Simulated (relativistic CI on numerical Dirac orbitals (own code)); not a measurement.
**Electric-dipole transitions in Ts V**

Computed by Dirac-Coulomb-Breit CI, separate exchange-only KLI orbitals for each configuration, QED by a radiative potential, valence Slater integrals scaled by 0.85, P86 correlation energy added to each configuration (own radial code, finite nucleus).

Configuration list (outside the closed core [Rn] 5f14): 6d10 7s2 7p, 6d10 7s2 7d, 6d10 7s 7p2, 6d10 7s2 8s, 6d10 7s2 7f, 6d10 7s2 6f, 6d10 7p3, 6d10 7s2 8p, 6d10 7s 7p 7d, 6d10 7s2 9s, 6d10 7s2 8d, 6d9 7s2 7p 6f, 6d9 7s2 7p2, 6d10 7s2 9p, 6d10 7s 7p 7f, 6d10 7s2 5g, 6d10 7s2 10s, 6d10 7s2 9d, 6d10 7s2 8f, 6d10 7s 7p 8s, 6d10 7s 7p 6f, 6d10 7s 7p 8p, 6d10 7s 6f 7d, 6d10 7s 7d2, 6d10 7p2 6f, 6d10 7s 6f2, 6d9 7s2 7p 7d, 6d10 7p 6f2, 6d10 6f2 7d, 6d10 6f2 8s, 6d10 6f2 7f, 6d10 6f3, 6d10 6f2 8p, 6d10 7p 7d2, 6d10 7d3, 6d10 7d2 8s, 6d10 7d2 7f, 6d10 6f 7d2, 6d10 7d2 8p, 6d10 7p 7f2, 6d10 7d 7f2, 6d10 7f2 8s, 6d10 7f3, 6d10 6f 7f2, 6d10 7f2 8p, 6d10 7p 5g2, 6d10 5g2 7d, 6d10 5g2 8s, 6d10 5g2 7f, 6d10 5g2 6f, 6d10 5g2 8p. Double excitations out of closed p, d and f shells are left out; levels of such configurations are missing from the list, as are those of other unlisted configurations, and high levels can miss mixing partners. These lack a partner that the ground configuration has and come out too high: 6d9 7s2 7p 6f, 6d9 7s2 7p2, 6d9 7s2 7p 7d, 6d10 7s2 9s, 6d10 7s2 8d.

```tsv
λ vac (nm)	Lower	Upper	A (s⁻¹)	E lower (cm⁻¹)	E upper (cm⁻¹)
38.015	6d10 7s2 7p 2P°_3/2 [2]	6d9 7s2 7p2 2D_5/2 [76]	1.74e+10	95130	358180
39.098	6d10 7s2 7p 2P°_1/2 [1]	6d9 7s2 7p2 2D_3/2 [22]	2.23e+10	0	255769
43.231	6d10 7s 7p2 4P_1/2 [3]	6d10 7p3 2P°_3/2 [65]	1.42e+10	105800	337117
45.223	6d10 7s2 7p 2P°_3/2 [2]	6d9 7s2 7p2 2D_3/2 [51]	2.16e+10	95130	316257
45.609	6d10 7s2 7p 2P°_3/2 [2]	6d10 7s 7p2 2S_1/2 [49]	2.37e+10	95130	314385
46.564	6d10 7s2 7p 2P°_1/2 [1]	6d10 7s2 7d 2D_3/2 [11]	2.32e+10	0	214757
47.801	6d10 7s 7p2 4P_1/2 [3]	6d10 7s 7p 7d 4D°_1/2 [50]	1.91e+10	105800	315001
48.436	6d10 7s 7p2 4P_1/2 [3]	6d10 7s 7p 7d 4D°_3/2 [48]	2.09e+10	105800	312260
77.215	6d10 7s 7p2 2P_1/2 [10]	6d10 7p3 2P°_3/2 [65]	7.10e+09	207609	337117
80.708	6d10 7s 7p2 4P_3/2 [5]	6d10 7s 7p 7d 2F°_5/2 [43]	3.52e+09	184641	308545
81.373	6d10 7s 7p2 2D_5/2 [6]	6d10 7s 7p 7d 4F°_7/2 [53]	4.47e+09	194678	317569
82.096	6d10 7s 7p2 4P_3/2 [5]	6d10 7s 7p 7d 4F°_5/2 [41]	3.50e+09	184641	306449
82.361	6d10 7s2 7p 2P°_3/2 [2]	6d10 7s2 7d 2D_5/2 [12]	6.58e+09	95130	216546
85.949	6d10 7s 7p2 2D_3/2 [8]	6d10 7s 7p 7d 2F°_5/2 [55]	4.45e+09	202273	318621
92.331	6d10 7s2 6f 2F°_5/2 [13]	6d10 7s 7p 6f 2G_7/2 [62]	2.32e+09	219546	327852
93.051	6d10 7s2 6f 2F°_7/2 [14]	6d10 7s2 5g 2G_9/2 [61]	4.53e+09	219761	327229
95.777	6d10 7s2 6f 2F°_5/2 [13]	6d10 7s2 5g 2G_7/2 [58]	2.65e+09	219546	323955
98.988	6d10 7s2 7d 2D_5/2 [12]	6d10 7s 7p 7d 4F°_7/2 [53]	2.89e+09	216546	317569
112.85	6d10 7s2 7d 2D_5/2 [12]	6d10 7s2 7f 2F°_7/2 [39]	2.05e+09	216546	305161
161.26	6d10 7s2 8s 2S_1/2 [7]	6d10 7s2 8p 2P°_3/2 [24]	1.38e+09	196285	258295
```

Terms are leading LS components. Brackets give the number of a level in order of energy, since labels repeat. The list gives strong lines, with weight on those to low levels, without lines whose two gauges differ by over a factor of 2.5, among the lowest 77 of 2410 levels, so that lines to higher ones, which can be the strongest, are missing. Levels whose partners in the same complex of configurations lie outside the list can be far off, and so can their lines. Rates are taken at the computed energies, electric ones in the length gauge.

At this charge configurations can still be misplaced by up to about 7 % of their energy. Levels and lines within the n = 5 or 6 shells can be off by up to 10 % or somewhat more, and those that change n by about 2 %, since core polarisation is missing.

LS names give the leading component of a level, which can be under half, so a name can repeat, a term be missing and a line seem to break the LS rules.

The calculation behind this took 8.7 s on one thread of Arm Neoverse V2. The host was shared, so the time is rough.
